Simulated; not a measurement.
CH4Cl2GeS, SMILES `[SH][GeH2][CH](Cl)Cl`. The species carries charge 0 and has multiplicity 1. All single points use the PBE0-D4/def2-TZVP geometry. It is one conformer, not always the lowest.

```xyz
9

S    -0.223    1.290    1.909
Ge    0.124    0.914   -0.236
C     0.270   -1.044   -0.543
Cl   -1.244   -1.830   -0.053
Cl    1.663   -1.716    0.309
H    -1.409    0.657    1.913
H     1.456    1.581   -0.598
H    -1.042    1.417   -1.102
H     0.405   -1.268   -1.600
```

**Question.** What is the dipole moment at PBE/def2-TZVPP? (An estimate is asked.)

**Answer.** The calculation gave: 1.81 D, with components (-0.35, 0.60, -1.67) D in this frame, pointing from negative to positive charge.

**Question.** And with r2SCAN, B3LYP, ωB97M-V? (An estimate is asked.)

**Answer.** Computed: r2SCAN 1.95 D, B3LYP 1.92 D, ωB97M-V 1.96 D.

**Question.** Give the Mulliken charges with PBE, B3LYP, r2SCAN in def2-TZVPP. (Best estimate.)

**Answer.** Computed: 
```
atom    PBE  B3LYP  r2SCAN
  S1  -0.28  -0.28   -0.29
 Ge2   0.21   0.24    0.24
  C3  -0.06  -0.07    0.01
 Cl4  -0.10  -0.12   -0.13
 Cl5  -0.09  -0.10   -0.11
  H6   0.12   0.12    0.12
  H7   0.02   0.02    0.02
  H8   0.01   0.01    0.01
  H9   0.17   0.17    0.13
```

B3LYP here is the variant with VWN-RPA as its local correlation; programs differ in this.

Wall times of runs on this molecule (9 atoms): PBE0-D4/def2-TZVPP single point, 6 s; wB97M-V/def2-TZVPP single point, 21 s; PBE0-D4/def2-TZVP relaxation, 60 s. They ran on 4 threads of Arm Neoverse V1. The hosts were shared with other jobs. The program was a development build.
